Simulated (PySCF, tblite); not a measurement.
Species: cis-1,3-dimethylcyclohexane, C8H16.
Geometry (GFN2-xTB, Å), atoms numbered from 1 in this order:
```
atom  x, y, z in Å
C1    -2.4806   -1.0683   -0.3260
C2    -1.2461   -0.4184    0.2924
C3    -1.2952    1.1023    0.1429
C4    -0.0554    1.7479    0.7532
C5     1.2083    1.2002    0.0978
C6     1.2833   -0.3195    0.2469
C7     2.5421   -0.8711   -0.4167
C8     0.0303   -0.9577   -0.3541
H9    -3.3873   -0.6958    0.1456
H10   -2.5324   -0.8469   -1.3902
H11   -2.4478   -2.1486   -0.2023
H12   -1.2230   -0.6603    1.3614
H13   -2.1940    1.4914    0.6265
H14   -1.3504    1.3567   -0.9185
H15   -0.1004    2.8320    0.6269
H16   -0.0272    1.5383    1.8255
H17    1.2057    1.4571   -0.9643
H18    2.0902    1.6598    0.5497
H19    1.3187   -0.5599    1.3160
H20    3.4332   -0.4278    0.0225
H21    2.5991   -1.9503   -0.2930
H22    2.5382   -0.6482   -1.4818
H23    0.0751   -2.0419   -0.2258
H24    0.0037   -0.7511   -1.4270
```

Theory: PBE0/pcSseg-1 in PySCF (dipole) on a GFN2-xTB geometry, gas phase.

Take the most abundant isotopes and a rigid rotor. The values belong to one conformer with, in the numbering `[CH3:1][C@@H:2]1[CH2:3][CH2:4][CH2:5][C@H:6]([CH3:7])[CH2:8]1`, C1–C2–C3–C4 180°, C2–C3–C4–C5 58°, C3–C4–C5–C6 -58°, C4–C5–C6–C7 180°.

**Question.** What are A, B and C (cm⁻¹)?

**Answer.** Ia = 170.26, Ib = 311.98, Ic = 444.14 u·Å²; 505379 MHz·u·Å²/I gives 2968, 1620 and 1138 MHz, that is A = 0.09901, B = 0.05403, C = 0.03796 cm⁻¹.

**Question.** What kind of rotor is it?

**Answer.** An asymmetric top. Ray's parameter κ = (2B − A − C)/(A − C) = -0.473; −1 is the prolate and +1 the oblate limit.

**Question.** Is it planar, by Δ = Ic − Ia − Ib?

**Answer.** Not planar: Δ = Ic − Ia − Ib = -38.11 u·Å². For a rigid frame Δ = −2 Σ m c², so Σ m c² = 19.05 u·Å² lies off the ab plane: 14.11 from hydrogen and 4.94 from heavier atoms. The atom farthest from that plane is 1.43 Å away.

**Question.** Give the other two planar moments, Paa and Pbb, and the rms extents of the mass along the axes.

**Answer.** Paa = Σ m a² = (Ib + Ic − Ia)/2 = 292.93 and Pbb = Σ m b² = (Ia + Ic − Ib)/2 = 151.21 u·Å². With the mass M = 112.13 u, the rms extents √(P/M) along a, b and c are 1.62, 1.16, 0.41 Å.

**Question.** Which lines would a microwave search look for?

**Answer.** The dipole components are |μa| = 0.00 D, |μb| = 0.07 D, |μc| = 0.13 D; the mirror of this Cs structure is the bc plane, so μa vanishes by symmetry and there are no a-type lines. The squared components, which scale the intensities, stand as 0.27 : 1.00 (b : c). Some lines, for components of 0.1 D or more:

| type | branch | J(Ka,Kc) | MHz | lower level (cm⁻¹) |
| --- | --- | --- | --- | --- |
| c | Q | 4(1,4) ← 4(0,4) | 306 | 0.874 |
| c | Q | 1(1,1) ← 1(0,1) | 1348 | 0.092 |
| c | Q | 4(2,3) ← 4(1,3) | 2617 | 1.042 |
| c | Q | 3(2,2) ← 3(1,2) | 3399 | 0.651 |
| c | Q | 2(2,1) ← 2(1,1) | 4045 | 0.353 |
| c | R | 1(1,0) ← 0(0,0) | 4588 | 0.000 |
| c | Q | 4(3,2) ← 4(2,2) | 6907 | 1.175 |
| c | Q | 3(3,1) ← 3(2,1) | 7500 | 0.781 |
| c | R | 2(1,1) ← 1(0,1) | 7828 | 0.092 |
| c | R | 2(2,0) ← 1(1,0) | 10150 | 0.153 |
| c | R | 2(2,1) ← 1(1,1) | 10525 | 0.137 |
| c | Q | 4(4,1) ← 4(3,1) | 10867 | 1.408 |
| c | R | 3(1,2) ← 2(0,2) | 11340 | 0.272 |
| c | R | 3(2,1) ← 2(1,1) | 12826 | 0.353 |
| c | R | 3(2,2) ← 2(1,2) | 13764 | 0.305 |
| c | R | 4(1,3) ← 3(0,3) | 15194 | 0.535 |
| c | R | 4(2,2) ← 3(1,2) | 15708 | 0.651 |
| c | R | 3(3,0) ← 2(2,0) | 16189 | 0.492 |
| c | R | 3(3,1) ← 2(2,1) | 16281 | 0.488 |
| c | R | 4(2,3) ← 3(1,3) | 17221 | 0.555 |
| c | R | 4(3,1) ← 3(2,1) | 18814 | 0.781 |
| c | R | 4(3,2) ← 3(2,2) | 19216 | 0.764 |
| c | R | 4(4,1) ← 3(3,1) | 22180 | 1.031 |

**Question.** Estimate the classical rotational partition function at 50 K, 298.15 K and 500 K.

**Answer.** Point group Cs, symmetry number σ = 1; q = (√π/σ)·√((kT/h)³/(ABC)), k/h = 20836.6 MHz/K: 25500 at 50 K, 371000 at 298.15 K, 806000 at 500 K.

Its GFN2-xTB frequencies are all real (lowest 144 cm⁻¹). No vibrational averaging or centrifugal distortion is included, and the geometry carries the error of its method. A rigid rotor knows nothing of internal rotation, which can split or shift real lines.

On one thread of an Arm Neoverse V1, no GPU, on a shared host, this took 76 s wall. This is the PBE0/pcSseg-1 job that gave the dipole, with the shieldings it also computed.
